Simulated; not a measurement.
Re II, 74 electrons, occupied as [Xe] 4f14 5d4.75 6s1 7s0.25 (fractional occupations, a model configuration).

Calculated with a radial shooting solver on a logarithmic mesh with Libxc functionals: Dirac Kohn-Sham, Wu-Cohen GGA, spin-unpolarised, spherical densities, point nucleus; open shells fill j = l - 1/2 first.

Energy parts (eV):
| part | energy |
|---|---|
| total | -454872.47 |
| kinetic | 514526.67 |
| electron-nucleus | -1137502.57 |
| Hartree | 177123.88 |
| exchange-correlation | -9020.45 |

Orbitals (lengths in bohr, moments of r in powers of bohr; <r^-3> diverges for s and p1/2):
[
 {"orbital": "1s1/2", "occ.": "2", "eigenvalue (eV)": "-71565.98", "<1/r>": "88.80", "<r^-3>": "-", "<r^4>": "5.457e-07", "small-component weight": "8.03e-02"},
 {"orbital": "2s1/2", "occ.": "2", "eigenvalue (eV)": "-12406.52", "<1/r>": "21.65", "<r^-3>": "-", "<r^4>": "0.00008122", "small-component weight": "1.82e-02"},
 {"orbital": "2p1/2", "occ.": "2", "eigenvalue (eV)": "-11871.72", "<1/r>": "21.60", "<r^-3>": "-", "<r^4>": "0.00004880", "small-component weight": "1.83e-02"},
 {"orbital": "2p3/2", "occ.": "4", "eigenvalue (eV)": "-10431.74", "<1/r>": "18.04", "<r^-3>": "17110", "<r^4>": "0.00007195", "small-component weight": "1.65e-02"},
 {"orbital": "3s1/2", "occ.": "2", "eigenvalue (eV)": "-2878.904", "<1/r>": "7.945", "<r^-3>": "-", "<r^4>": "0.002992", "small-component weight": "6.01e-03"},
 {"orbital": "3p1/2", "occ.": "2", "eigenvalue (eV)": "-2640.244", "<1/r>": "7.858", "<r^-3>": "-", "<r^4>": "0.002635", "small-component weight": "5.96e-03"},
 {"orbital": "3p3/2", "occ.": "4", "eigenvalue (eV)": "-2327.555", "<1/r>": "6.936", "<r^-3>": "3891", "<r^4>": "0.003511", "small-component weight": "5.43e-03"},
 {"orbital": "3d3/2", "occ.": "4", "eigenvalue (eV)": "-1926.704", "<1/r>": "6.830", "<r^-3>": "674.2", "<r^4>": "0.002373", "small-component weight": "5.32e-03"},
 {"orbital": "3d5/2", "occ.": "6", "eigenvalue (eV)": "-1858.839", "<1/r>": "6.614", "<r^-3>": "570.6", "<r^4>": "0.002589", "small-component weight": "5.17e-03"},
 {"orbital": "4s1/2", "occ.": "2", "eigenvalue (eV)": "-607.7443", "<1/r>": "3.343", "<r^-3>": "-", "<r^4>": "0.06979", "small-component weight": "1.99e-03"},
 {"orbital": "4p1/2", "occ.": "2", "eigenvalue (eV)": "-508.2019", "<1/r>": "3.233", "<r^-3>": "-", "<r^4>": "0.07593", "small-component weight": "1.90e-03"},
 {"orbital": "4p3/2", "occ.": "4", "eigenvalue (eV)": "-435.1989", "<1/r>": "2.911", "<r^-3>": "909.1", "<r^4>": "0.1012", "small-component weight": "1.70e-03"},
 {"orbital": "4d3/2", "occ.": "4", "eigenvalue (eV)": "-271.7999", "<1/r>": "2.699", "<r^-3>": "138.7", "<r^4>": "0.1283", "small-component weight": "1.50e-03"},
 {"orbital": "4d5/2", "occ.": "6", "eigenvalue (eV)": "-258.3160", "<1/r>": "2.622", "<r^-3>": "114.8", "<r^4>": "0.1404", "small-component weight": "1.45e-03"},
 {"orbital": "5s1/2", "occ.": "2", "eigenvalue (eV)": "-94.1927", "<1/r>": "1.307", "<r^-3>": "-", "<r^4>": "2.144", "small-component weight": "4.57e-04"},
 {"orbital": "5p1/2", "occ.": "2", "eigenvalue (eV)": "-64.1068", "<1/r>": "1.177", "<r^-3>": "-", "<r^4>": "3.283", "small-component weight": "3.79e-04"},
 {"orbital": "5p3/2", "occ.": "4", "eigenvalue (eV)": "-53.1072", "<1/r>": "1.062", "<r^-3>": "134.3", "<r^4>": "4.676", "small-component weight": "3.22e-04"},
 {"orbital": "4f5/2", "occ.": "6", "eigenvalue (eV)": "-52.6727", "<1/r>": "2.180", "<r^-3>": "21.57", "<r^4>": "0.3897", "small-component weight": "1.05e-03"},
 {"orbital": "4f7/2", "occ.": "8", "eigenvalue (eV)": "-50.1607", "<1/r>": "2.148", "<r^-3>": "20.54", "<r^4>": "0.4180", "small-component weight": "1.03e-03"},
 {"orbital": "5d3/2", "occ.": "4", "eigenvalue (eV)": "-14.7914", "<1/r>": "0.7297", "<r^-3>": "10.08", "<r^4>": "26.93", "small-component weight": "1.56e-04"},
 {"orbital": "5d5/2", "occ.": "0.75", "eigenvalue (eV)": "-13.8466", "<1/r>": "0.7027", "<r^-3>": "8.043", "<r^4>": "31.28", "small-component weight": "1.45e-04"},
 {"orbital": "6s1/2", "occ.": "1", "eigenvalue (eV)": "-13.6713", "<1/r>": "0.4529", "<r^-3>": "-", "<r^4>": "119.7", "small-component weight": "6.49e-05"},
 {"orbital": "6p1/2", "occ.": "0", "eigenvalue (eV)": "-8.3270", "<1/r>": "0.3619", "<r^-3>": "-", "<r^4>": "309.1", "small-component weight": "4.15e-05"},
 {"orbital": "6p3/2", "occ.": "0", "eigenvalue (eV)": "-7.3682", "<1/r>": "0.3294", "<r^-3>": "11.74", "<r^4>": "443.4", "small-component weight": "3.52e-05"},
 {"orbital": "7s1/2", "occ.": "0.25", "eigenvalue (eV)": "-3.9785", "<1/r>": "0.1750", "<r^-3>": "-", "<r^4>": "4543", "small-component weight": "1.15e-05"},
 {"orbital": "6d3/2", "occ.": "0", "eigenvalue (eV)": "-2.8691", "<1/r>": "0.1702", "<r^-3>": "0.4822", "<r^4>": "5549", "small-component weight": "1.01e-05"},
 {"orbital": "6d5/2", "occ.": "0", "eigenvalue (eV)": "-2.8227", "<1/r>": "0.1672", "<r^-3>": "0.4084", "<r^4>": "5915", "small-component weight": "9.89e-06"}
]

The highest occupied level is 7s1/2 at -3.978 eV. The configuration is held as typed, so some empty levels lie below it. The density falls to 0.001 e/bohr^3 at r = 4.17 bohr.

Run time: the calculation behind this took 0.22 s of wall time on one thread (processor not recorded).
